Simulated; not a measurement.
Gas-phase electronic energies from the program, PBE0-D4/def2-TZVP geometries. CCSD(T)/CBS is the MP2 limit (def2-TZVPP, def2-QZVPP) plus CCSD(T) − MP2 in def2-TZVPP, frozen cores. This one scheme is used for every species. Functionals use def2-TZVPP. B3LYP here is the variant with VWN-RPA as its local correlation; programs differ in this. One conformer a species, not always the lowest.

Reaction (redistribution): `CS[SiH]1CC1` + `O[Si]Cl` → `Cl[SiH]1CC1` + `CS[Si]O`

```json
{"level": "B3LYP-D4", "ΔE (kcal/mol)": "1.5"}
{"level": "CCSD/def2-TZVPP", "ΔE (kcal/mol)": "1.3"}
```

Task: What does CCSD(T)/CBS give? (Best estimate.)

Result: Computed: +1.1 kcal/mol. The listed levels differ from it by 0.4, 0.2 kcal/mol.

Largest T1 diagnostic among the species: 0.014.

CCSD(T)/CBS has its own doubt, a few kJ/mol and more with outer-core shells, so smaller differences from it don't rank the levels.

Wall-clock times of runs on species here: PBE0-D4/def2-TZVP vibrational analysis (3 runs), 26 s to 3.4 min each. They ran on 2 to 4 threads of Arm Neoverse V1 or Arm Neoverse V2 (where recorded). Some shared hosts; development build.
